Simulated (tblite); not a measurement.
Compound: C6H5N2O (doublet state).
Cartesian coordinates in Å at the GFN2-xTB level; atoms count from 1:
```
atom  x, y, z in Å
N1    -1.2030    2.2799   -2.0803
C2    -1.0008    1.4060   -1.3520
C3    -0.7588    0.3659   -0.4851
C4    -1.7884   -0.6120   -0.0053
O5    -1.0841   -1.4931    0.8621
C6     0.1965   -1.1057    0.9035
C7     0.4648   -0.0017    0.1238
C8     1.7430    0.6774   -0.0583
N9     2.8555    0.3916    0.4542
H10   -2.2391   -1.1987   -0.8183
H11   -2.6059   -0.1380    0.5561
H12    0.8466   -1.6911    1.5272
H13    1.7143    1.5367   -0.7230
H14    2.8588   -0.4177    1.0734
```

Calculated harmonic vibrations of the isolated species, GFN2-xTB (tblite), most abundant isotopes, no scaling. Errors from tens to a few hundred cm⁻¹ against measured bands are possible. One conformer, not necessarily the lowest. Open shells enter through the occupations alone, without spin polarisation, and single modes of such species can be off by tens of per cent.

Harmonic wavenumbers (cm⁻¹): 76.5, 109.6, 120.6, 218.6, 218.9, 305.3, 427.7, 445.3, 516.1, 531.5, 577.2, 712.5, 742.3, 782.5, 826.8, 922.5, 976.0, 1056.4, 1074.4, 1104.9, 1127.7, 1161.2, 1195.1, 1251.6, 1299.3, 1343.9, 1417.7, 1428.6, 1502.0, 1699.7, 2280.9, 2856.7, 2899.9, 3014.4, 3145.6, 3325.5.

A = 2071, B = 1643, C = 921.4 MHz; mass 121.040 u (most abundant isotopes); point group Cs, symmetry number 1; spin multiplicity 2.

Q: Zero-point energy?

A: Half the sum of the wavenumbers: 21348 cm⁻¹ = 255.37 kJ/mol.

Q: Give the ideal-gas entropy at 400 K and 1 bar in the rigid-rotor, harmonic-oscillator model (classical rotation).

A: Translation 174.78, rotation 125.08, vibration 120.07, spin (R ln 2) 5.76: S = 425.7 J/(mol K).

Q: And Cp and H(400 K) − H(0)?

A: Cp = 163.20 J/(mol K), of which vibrations give 129.94 (their classical limit is 36 R = 299.3); H(400 K) − H(0) = 39.27 kJ/mol without the zero-point energy, 25.97 from vibrations.

Q: Which modes carry the vibrational entropy at 400 K?

A: 76.5 cm⁻¹: 19.07; 109.6 cm⁻¹: 16.11; 120.6 cm⁻¹: 15.32; 218.6 cm⁻¹: 10.52; 218.9 cm⁻¹: 10.51; 305.3 cm⁻¹: 7.94 J/(mol K); the other 30 give 40.59 together.

Q: How do the functions run with temperature in this model?

A: 
| T (K) | S (J/(mol K)) | Cp (J/(mol K)) | H − H(0) (kJ/mol) | G − H(0) (kJ/mol) | ln q(vib) |
| --- | --- | --- | --- | --- | --- |
| 100 | 281.5 | 65.8 | 4.74 | -23.40 | 0.94 |
| 200 | 337.1 | 98.5 | 12.95 | -54.46 | 2.77 |
| 300 | 383.3 | 132.0 | 24.48 | -90.52 | 4.69 |
| 500 | 465.0 | 189.3 | 56.95 | -175.56 | 8.58 |
| 800 | 566.6 | 241.5 | 122.38 | -330.88 | 14.21 |
| 1000 | 622.9 | 262.8 | 172.93 | -449.95 | 17.69 |

q(vib) and H(0) count from the zero-point level.

Hindered rotation and anharmonicity are outside this model. Other conformers, if any are populated, would add a mixing term that is left out.

Run time: the GFN2-xTB harmonic vibrations run behind this (14 atoms in its input) took 1.2 s on one thread of AMD EPYC, with a peak memory of 0.18 GiB. The host was shared, so the time is rough.
